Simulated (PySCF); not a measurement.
B(H)(Me)2(PH3) (C₂H₁₀BP), SMILES CBC.P (of its parts, which are bonded in the computed structure), neutral, multiplicity 1.

Coordinates come from a B3LYP-D3(BJ)/def2-SVP optimisation. The structure was generated by enumeration; whether it is a known compound was not checked.

These are PBE/def2-TZVP (PySCF) values and carry that method's errors.

Symmetry labels are those of the subgroup Cs that the program uses (full group Cs).

### Question
List the valence orbital energies around the gap with their symmetry. (Estimate from the structure and the level; the computed values follow.)

### Answer

```csv
orbital,symmetry,energy (eV)
HOMO−7,A',-10.66
HOMO−6,A',-9.51
HOMO−5,A',-9.35
HOMO−4,A",-8.63
HOMO−3,A",-8.52
HOMO−2,A',-6.95
HOMO−1,A",-6.75
HOMO,A',-6.54
LUMO,A",-0.60
LUMO+1,A',-0.60
LUMO+2,A',-0.31
LUMO+3,A',0.39
```
